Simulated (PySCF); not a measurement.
Work out the structure from these simulated measurements.

Formula: C2F6Te.

- 13C NMR: chemical shifts (computed TMS as zero) by class: 144.8 (2 C) ppm [GIAO KT2/pcSseg-1 (def2-TZVP on Te)]
- Triplet: lowest triplet excitation (Tamm–Dancoff): 2.89 eV [TDA CAM-B3LYP/def2-SVPD]
- UV, first state: lowest singlet excitation: 3.45 eV (359 nm, f = 0.000) [TDDFT CAM-B3LYP/def2-SVPD]
- Polarisability: 70.1 au [CAM-B3LYP/def2-SVPD]
- NMR, other nuclei: isotropic shieldings of nuclei other than C and H, by class: 176 (6 F) ppm [GIAO KT2/pcSseg-1 (def2-TZVP on Te)]
- Rotational structure: rotational constants A, B, C: 1.430, 0.843, 0.649 GHz [PBE0-D3(BJ)/def2-SVP]
- Dipole: 1.89 D [CAM-B3LYP/def2-SVPD]

Electronic properties: PySCF, gas phase, density fitting. Levels stand in brackets. Geometry: PBE0-D3(BJ)/def2-SVP; no solvent, vibrations or thermal averaging. Atoms past krypton carry effective core potentials; spin–orbit coupling is left out. NMR classes are plain means over equivalent atoms (diastereotopic ones count apart unless rotation or inversion swaps them), as if these changed places fast.

Task: Propose a structure and show how it fits.

Result: 2 carbons fall into 1 class: carbon bonded to 3 F and Te (144.8 ppm, 2 C). The other shieldings belong to: 176 ppm, fluorine bonded to C. By its constants the optimised geometry is an asymmetric top. Structure: `FC(F)(F)[Te]C(F)(F)F` (Te(CF3)2). The assignments are read from this structure; whether some other isomer fits the data as well wasn't checked. NMR values of atoms bound to Te lack the spin–orbit term that these neighbours bring.

Wall times with 9 atoms in the input: KT2/pcSseg-1 Te:def2-TZVP NMR shielding, 53 s; PBE0-D3(BJ)/def2-SVP geometry optimisation, 1.7 min; TDDFT CAM-B3LYP/def2-SVPD, 3.7 min. They ran on one thread of Arm Neoverse N1. The times give a sense of scale, and aren't a controlled comparison. The hosts were shared, so the times are rough.
